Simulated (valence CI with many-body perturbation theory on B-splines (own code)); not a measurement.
**Lr XL: calculated level list**

Level of theory: relativistic CI+MBPT: four valence electrons over a frozen Dirac-Fock core [Kr] 4d10 4f14, radial functions for each j: 9 s, 9 p, 8 d, 6 f, 3 g, 1 h, with the one-electron correlation potential Σ1 (screened to all orders), the two-electron term Σ2, the three-electron term Σ3, Breit, model QED; selected single and double excitations, second order for the rest, scaled by the run's own slope (own B-spline code, finite nucleus).

No measured spectrum was set against this ion. As an estimate, large intervals hold to a few tenths of a per cent, small ones and those within an open d or f shell to about a per cent. The list stops below the first excitations out of the core.

Levels 1 to 5 of 5, with energies above the lowest level, (5s^2 5p1/2^2) J=0. "Leading %" is the weight of the configuration and term that name the level; weights of strongly mixed levels are sums over their largest components and can fall short, so below about 35 % the name and the second component can differ from the true leading terms, or belong to a minority configuration. In the jj column 3d3/2^4 stands for four electrons in 3d with j = 3/2. Lifetimes count E1, E2, E3, M1 and M2 decay at the calculated energies, and are blank where another channel may lead or the interval is too uncertain; long ones can be off by a factor of two.

```tsv
No.	Configuration	Term	J	E (cm⁻¹)	Leading %	Lifetime	g	Leading jj
1	5s2 5p2	3P	0	0	68			5s^2 5p1/2^2 (100 %)
2	5s2 5p2	3P	1	1197300	100	52.5 ns	1.498	5s^2 5p1/2 5p3/2 (100 %)
3	5s2 5p2	1D	2	1222600	65	239 ns	1.170	5s^2 5p1/2 5p3/2 (100 %)
4	5s 5p3	3P°	2	1930300	48	29.2 ps	1.528	5s 5p1/2^2 5p3/2 (98 %)
5	5s 5p3	3D°	1	2014600	32	903 fs	1.117	5s 5p1/2^2 5p3/2 (97 %)
```

The ionisation energy to 5s2 5p 2P°_1/2 of the next ion comes out as 1590.8 eV (NIST: 1570 ± 80 eV (theoretical)). All 5 levels together are meant to be complete up to 2299100 cm⁻¹.

Timing: the calculation behind this needed 95 s of wall time on one thread of AMD EPYC 7R43 (Zen 3). The host was shared, so the time is rough.
